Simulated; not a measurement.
## Molecular dynamics of CH7Al2NSi

Input:

```yaml
crystal:
  periodic: [false, false, false]
  atoms:
    - { symbol: "N", position_ang: [-1.962536, 2.039295, 1.64033] }
    - { symbol: Al, position_ang: [-0.923033, 0.899318, 0.898683] }
    - { symbol: C, position_ang: [-0.446354, -0.996748, 0.937054] }
    - { symbol: Al, position_ang: [0.482109, -0.105972, -0.452634] }
    - { symbol: Si, position_ang: [1.862069, -0.70641, -2.14688] }
    - { symbol: H, position_ang: [-1.904212, 3.00564, 1.336222] }
    - { symbol: H, position_ang: [-2.723374, 1.920717, 2.353564] }
    - { symbol: H, position_ang: [0.161577, -1.42271, 1.722988] }
    - { symbol: H, position_ang: [-1.099812, -1.764116, 0.59525] }
    - { symbol: H, position_ang: [2.022435, 0.439033, -3.003457] }
    - { symbol: H, position_ang: [1.394245, -1.769704, -2.976321] }
    - { symbol: H, position_ang: [3.255135, -0.929413, -1.796906] }
basis:
  gaussian: { orbitals: STO-3G }
hamiltonian:
  xc: cam_b3lyp
md:
  timestep: 0.5
  n_steps: 150
  ensemble: nvt_langevin
  temperature: 300.0
  initial_velocities: maxwell_boltzmann
  seed: 929541
  friction: 0.005
scf:
  lower_state_search: "off"
```

Command:

```bash
$ dft run input.yaml --threads 1 --pin off --max-ram 2048MiB --backend cpu --events-out ev --progress --plain --runs-dir out
```

It goes on from the last frame of an earlier run, with new velocities.

Output, in part (one step line in 2, the closing report, with atoms numbered from 0):

```
md step     0: t =     0.00 fs  T =   275.0 K  F+E_penalty+E_count = -23424.44879330 eV  E_kin = 0.426558 eV  (13 SCF iters)
md step     2: t =     1.00 fs  T =   276.7 K  F+E_penalty+E_count = -23424.45381564 eV  E_kin = 0.429133 eV  (20 SCF iters)
md step     4: t =     2.00 fs  T =   283.7 K  F+E_penalty+E_count = -23424.43921989 eV  E_kin = 0.440080 eV  (20 SCF iters)
md step     6: t =     3.00 fs  T =   273.6 K  F+E_penalty+E_count = -23424.40115472 eV  E_kin = 0.424372 eV  (20 SCF iters)
md step     8: t =     4.00 fs  T =   244.5 K  F+E_penalty+E_count = -23424.37098780 eV  E_kin = 0.379297 eV  (20 SCF iters)
md step    10: t =     5.00 fs  T =   251.6 K  F+E_penalty+E_count = -23424.37646327 eV  E_kin = 0.390294 eV  (20 SCF iters)
md step    12: t =     6.00 fs  T =   270.6 K  F+E_penalty+E_count = -23424.39731632 eV  E_kin = 0.419729 eV  (20 SCF iters)
md step    14: t =     7.00 fs  T =   261.1 K  F+E_penalty+E_count = -23424.39700474 eV  E_kin = 0.404938 eV  (20 SCF iters)
md step    16: t =     8.00 fs  T =   266.6 K  F+E_penalty+E_count = -23424.38882530 eV  E_kin = 0.413498 eV  (20 SCF iters)
md step    18: t =     9.00 fs  T =   262.1 K  F+E_penalty+E_count = -23424.40443828 eV  E_kin = 0.406561 eV  (20 SCF iters)
md step    20: t =    10.00 fs  T =   259.2 K  F+E_penalty+E_count = -23424.42882300 eV  E_kin = 0.402115 eV  (20 SCF iters)
md step    22: t =    11.00 fs  T =   259.8 K  F+E_penalty+E_count = -23424.43327924 eV  E_kin = 0.402915 eV  (20 SCF iters)
md step    24: t =    12.00 fs  T =   247.5 K  F+E_penalty+E_count = -23424.42343502 eV  E_kin = 0.383861 eV  (20 SCF iters)
md step    26: t =    13.00 fs  T =   234.3 K  F+E_penalty+E_count = -23424.41079746 eV  E_kin = 0.363370 eV  (20 SCF iters)
md step    28: t =    14.00 fs  T =   219.1 K  F+E_penalty+E_count = -23424.39889415 eV  E_kin = 0.339792 eV  (20 SCF iters)
md step    30: t =    15.00 fs  T =   203.0 K  F+E_penalty+E_count = -23424.37889975 eV  E_kin = 0.314858 eV  (20 SCF iters)
md step    32: t =    16.00 fs  T =   191.1 K  F+E_penalty+E_count = -23424.35747424 eV  E_kin = 0.296400 eV  (20 SCF iters)
md step    34: t =    17.00 fs  T =   186.6 K  F+E_penalty+E_count = -23424.37355202 eV  E_kin = 0.289408 eV  (19 SCF iters)
md step    36: t =    18.00 fs  T =   205.6 K  F+E_penalty+E_count = -23424.41418187 eV  E_kin = 0.318983 eV  (19 SCF iters)
md step    38: t =    19.00 fs  T =   193.0 K  F+E_penalty+E_count = -23424.40660505 eV  E_kin = 0.299333 eV  (19 SCF iters)
md step    40: t =    20.00 fs  T =   156.5 K  F+E_penalty+E_count = -23424.35660186 eV  E_kin = 0.242736 eV  (19 SCF iters)
md step    42: t =    21.00 fs  T =   140.3 K  F+E_penalty+E_count = -23424.33502422 eV  E_kin = 0.217595 eV  (15 SCF iters)
md step    44: t =    22.00 fs  T =   161.9 K  F+E_penalty+E_count = -23424.35868653 eV  E_kin = 0.251140 eV  (19 SCF iters)
md step    46: t =    23.00 fs  T =   170.7 K  F+E_penalty+E_count = -23424.36976206 eV  E_kin = 0.264730 eV  (19 SCF iters)
md step    48: t =    24.00 fs  T =   157.1 K  F+E_penalty+E_count = -23424.33071299 eV  E_kin = 0.243655 eV  (20 SCF iters)
md step    50: t =    25.00 fs  T =   135.5 K  F+E_penalty+E_count = -23424.28831686 eV  E_kin = 0.210234 eV  (18 SCF iters)
md step    52: t =    26.00 fs  T =   154.3 K  F+E_penalty+E_count = -23424.31805788 eV  E_kin = 0.239295 eV  (18 SCF iters)
md step    54: t =    27.00 fs  T =   222.9 K  F+E_penalty+E_count = -23424.40861874 eV  E_kin = 0.345684 eV  (19 SCF iters)
md step    56: t =    28.00 fs  T =   253.4 K  F+E_penalty+E_count = -23424.46647369 eV  E_kin = 0.393017 eV  (20 SCF iters)
md step    58: t =    29.00 fs  T =   250.4 K  F+E_penalty+E_count = -23424.47063231 eV  E_kin = 0.388356 eV  (19 SCF iters)
md step    60: t =    30.00 fs  T =   244.9 K  F+E_penalty+E_count = -23424.47191340 eV  E_kin = 0.379844 eV  (20 SCF iters)
md step    62: t =    31.00 fs  T =   269.4 K  F+E_penalty+E_count = -23424.50405906 eV  E_kin = 0.417856 eV  (20 SCF iters)
md step    64: t =    32.00 fs  T =   278.5 K  F+E_penalty+E_count = -23424.52326294 eV  E_kin = 0.431970 eV  (20 SCF iters)
md step    66: t =    33.00 fs  T =   258.7 K  F+E_penalty+E_count = -23424.49157919 eV  E_kin = 0.401279 eV  (20 SCF iters)
md step    68: t =    34.00 fs  T =   224.4 K  F+E_penalty+E_count = -23424.43934167 eV  E_kin = 0.348019 eV  (20 SCF iters)
md step    70: t =    35.00 fs  T =   218.0 K  F+E_penalty+E_count = -23424.41413170 eV  E_kin = 0.338184 eV  (20 SCF iters)
md step    72: t =    36.00 fs  T =   218.2 K  F+E_penalty+E_count = -23424.40715336 eV  E_kin = 0.338409 eV  (20 SCF iters)
md step    74: t =    37.00 fs  T =   211.0 K  F+E_penalty+E_count = -23424.39442805 eV  E_kin = 0.327288 eV  (20 SCF iters)
md step    76: t =    38.00 fs  T =   210.9 K  F+E_penalty+E_count = -23424.37973178 eV  E_kin = 0.327065 eV  (20 SCF iters)
md step    78: t =    39.00 fs  T =   199.8 K  F+E_penalty+E_count = -23424.38098536 eV  E_kin = 0.309922 eV  (20 SCF iters)
md step    80: t =    40.00 fs  T =   202.6 K  F+E_penalty+E_count = -23424.39255741 eV  E_kin = 0.314286 eV  (20 SCF iters)
md step    82: t =    41.00 fs  T =   190.5 K  F+E_penalty+E_count = -23424.39433689 eV  E_kin = 0.295434 eV  (20 SCF iters)
md step    84: t =    42.00 fs  T =   180.2 K  F+E_penalty+E_count = -23424.38312189 eV  E_kin = 0.279526 eV  (20 SCF iters)
md step    86: t =    43.00 fs  T =   165.1 K  F+E_penalty+E_count = -23424.37430609 eV  E_kin = 0.256086 eV  (14 SCF iters)
md step    88: t =    44.00 fs  T =   180.1 K  F+E_penalty+E_count = -23424.37186974 eV  E_kin = 0.279430 eV  (20 SCF iters)
md step    90: t =    45.00 fs  T =   181.3 K  F+E_penalty+E_count = -23424.36533834 eV  E_kin = 0.281192 eV  (20 SCF iters)
md step    92: t =    46.00 fs  T =   179.9 K  F+E_penalty+E_count = -23424.35282628 eV  E_kin = 0.279040 eV  (20 SCF iters)
md step    94: t =    47.00 fs  T =   186.9 K  F+E_penalty+E_count = -23424.36740739 eV  E_kin = 0.289957 eV  (20 SCF iters)
md step    96: t =    48.00 fs  T =   218.3 K  F+E_penalty+E_count = -23424.42111153 eV  E_kin = 0.338640 eV  (20 SCF iters)
md step    98: t =    49.00 fs  T =   229.7 K  F+E_penalty+E_count = -23424.45226432 eV  E_kin = 0.356219 eV  (20 SCF iters)
md step   100: t =    50.00 fs  T =   203.0 K  F+E_penalty+E_count = -23424.41938395 eV  E_kin = 0.314829 eV  (20 SCF iters)
md step   102: t =    51.00 fs  T =   174.7 K  F+E_penalty+E_count = -23424.37328723 eV  E_kin = 0.270956 eV  (20 SCF iters)
md step   104: t =    52.00 fs  T =   177.1 K  F+E_penalty+E_count = -23424.38341239 eV  E_kin = 0.274703 eV  (20 SCF iters)
md step   106: t =    53.00 fs  T =   191.7 K  F+E_penalty+E_count = -23424.40827226 eV  E_kin = 0.297420 eV  (20 SCF iters)
md step   108: t =    54.00 fs  T =   178.2 K  F+E_penalty+E_count = -23424.38554465 eV  E_kin = 0.276433 eV  (20 SCF iters)
md step   110: t =    55.00 fs  T =   156.1 K  F+E_penalty+E_count = -23424.34076395 eV  E_kin = 0.242130 eV  (20 SCF iters)
md step   112: t =    56.00 fs  T =   154.3 K  F+E_penalty+E_count = -23424.33835456 eV  E_kin = 0.239271 eV  (20 SCF iters)
md step   114: t =    57.00 fs  T =   191.7 K  F+E_penalty+E_count = -23424.40102539 eV  E_kin = 0.297286 eV  (20 SCF iters)
md step   116: t =    58.00 fs  T =   237.0 K  F+E_penalty+E_count = -23424.47281144 eV  E_kin = 0.367546 eV  (20 SCF iters)
md step   118: t =    59.00 fs  T =   249.3 K  F+E_penalty+E_count = -23424.50146422 eV  E_kin = 0.386704 eV  (20 SCF iters)
md step   120: t =    60.00 fs  T =   251.0 K  F+E_penalty+E_count = -23424.49222122 eV  E_kin = 0.389275 eV  (20 SCF iters)
md step   122: t =    61.00 fs  T =   268.3 K  F+E_penalty+E_count = -23424.49937168 eV  E_kin = 0.416212 eV  (20 SCF iters)
md step   124: t =    62.00 fs  T =   287.3 K  F+E_penalty+E_count = -23424.52207217 eV  E_kin = 0.445684 eV  (19 SCF iters)
md step   126: t =    63.00 fs  T =   280.1 K  F+E_penalty+E_count = -23424.50700533 eV  E_kin = 0.434453 eV  (19 SCF iters)
md step   128: t =    64.00 fs  T =   245.4 K  F+E_penalty+E_count = -23424.44524087 eV  E_kin = 0.380623 eV  (19 SCF iters)
md step   130: t =    65.00 fs  T =   204.2 K  F+E_penalty+E_count = -23424.39745425 eV  E_kin = 0.316733 eV  (20 SCF iters)
md step   132: t =    66.00 fs  T =   201.5 K  F+E_penalty+E_count = -23424.39095543 eV  E_kin = 0.312579 eV  (20 SCF iters)
md step   134: t =    67.00 fs  T =   222.2 K  F+E_penalty+E_count = -23424.40272900 eV  E_kin = 0.344663 eV  (20 SCF iters)
md step   136: t =    68.00 fs  T =   226.5 K  F+E_penalty+E_count = -23424.40369861 eV  E_kin = 0.351305 eV  (20 SCF iters)
md step   138: t =    69.00 fs  T =   208.9 K  F+E_penalty+E_count = -23424.38932834 eV  E_kin = 0.324035 eV  (20 SCF iters)
md step   140: t =    70.00 fs  T =   212.3 K  F+E_penalty+E_count = -23424.37388018 eV  E_kin = 0.329341 eV  (20 SCF iters)
md step   142: t =    71.00 fs  T =   209.1 K  F+E_penalty+E_count = -23424.36153036 eV  E_kin = 0.324301 eV  (20 SCF iters)
md step   144: t =    72.00 fs  T =   197.8 K  F+E_penalty+E_count = -23424.34477073 eV  E_kin = 0.306735 eV  (20 SCF iters)
md step   146: t =    73.00 fs  T =   175.4 K  F+E_penalty+E_count = -23424.32929666 eV  E_kin = 0.272076 eV  (20 SCF iters)
md step   148: t =    74.00 fs  T =   175.8 K  F+E_penalty+E_count = -23424.33972176 eV  E_kin = 0.272658 eV  (20 SCF iters)
md step   150: t =    75.00 fs  T =   200.9 K  F+E_penalty+E_count = -23424.37566165 eV  E_kin = 0.311582 eV  (20 SCF iters)
Total energy: -23424.37578084 eV, -860.8299323336 hartree
Atom 0 at    -1.807549     1.907271     1.932088 Å, force     0.895025    -0.400733    -1.042656 eV/Å
Atom 1 at    -0.998004     0.852073     0.804955 Å, force     0.215376     0.331498     0.108304 eV/Å
Atom 2 at    -0.415304    -0.961132     0.990641 Å, force     0.745063    -1.668931     0.349689 eV/Å
Atom 3 at     0.429211    -0.112523    -0.589309 Å, force    -0.703098     0.013548     0.792771 eV/Å
Atom 4 at     1.815600    -0.464614    -2.365084 Å, force     1.280083    -0.380297     0.155410 eV/Å
Atom 5 at    -1.888776     2.931793     1.828243 Å, force    -0.414678    -0.024052     0.202256 eV/Å
Atom 6 at    -2.513734     1.506829     2.548312 Å, force    -0.603814     0.264441     0.837541 eV/Å
Atom 7 at     0.124927    -1.429081     1.869765 Å, force    -0.195910     1.184664    -0.796301 eV/Å
Atom 8 at    -1.063122    -1.817842     0.727518 Å, force    -0.280158     0.450961    -0.438532 eV/Å
Atom 9 at     1.859036     0.595744    -3.332851 Å, force    -0.229476     0.096232    -0.134660 eV/Å
Atom 10 at     1.858997    -1.696169    -3.118255 Å, force    -0.412067     0.026865     0.019486 eV/Å
Atom 11 at     3.168443    -0.440703    -1.821426 Å, force    -0.296345     0.105804    -0.053309 eV/Å
Dipole moment:    -0.364129     0.392337    -0.061545 e Å
```

The run went to its last step. The mean temperature of the second half is 31 % below the set value. A run of 0.075 ps of so small a system gives no equilibrium averages. Limits of this set-up: minimal basis.

The same pairs are bonded in the first frame and the last. Pairs count as bonded within 1.25 times the sum of covalent radii (0.12 Å more for H–H).

Last frame:

```xyz
12
Properties=species:S:1:pos:R:3
N -1.808 1.907 1.932
Al -0.998 0.852 0.805
C -0.415 -0.961 0.991
Al 0.429 -0.113 -0.589
Si 1.816 -0.465 -2.365
H -1.889 2.932 1.828
H -2.514 1.507 2.548
H 0.125 -1.429 1.870
H -1.063 -1.818 0.728
H 1.859 0.596 -3.333
H 1.859 -1.696 -3.118
H 3.168 -0.441 -1.821
```

Time of the run: 6.2 min on 1 thread of Arm Neoverse V1 (shared host), peak memory 0.1 GiB.
